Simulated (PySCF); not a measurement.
Ligands exchanged one at a time, Si CH3-C2H5. All species are isolated molecules in the gas phase. One relaxed conformer stands for each flexible species; it need not be the lowest. Strings in code marks are SMILES.

The numbers are results of PBE-D3(BJ)/def2-TZVP // B3LYP-D3(BJ)/def2-SVP (PySCF), not measurements. Excitations are Tamm–Dancoff values on a coarser integration grid. The basis has no diffuse functions, so Rydberg states are missing or too high.

```
species                                                               S1–T1 gap (TDA) (eV)  HOMO–LUMO gap (eV)  S1 oscillator strength
--------------------------------------------------------------------  --------------------  ------------------  ----------------------
0 of 4 CH3 replaced by C2H5 (`C[Si](C)(C)C`)                                             –                7.09                   0.042
1 of 4 CH3 replaced by C2H5 (`C[Si](C)(C)CC` (C–C–Si–C torsion 60°))                  0.11                6.62                   0.010
2 of 4 CH3 replaced by C2H5                                                           0.10                6.47                   0.009
3 of 4 CH3 replaced by C2H5                                                           0.10                6.49                   0.007
4 of 4 CH3 replaced by C2H5 (`CC[Si](CC)(CC)CC`)                                      0.08                6.35                   0.007
```
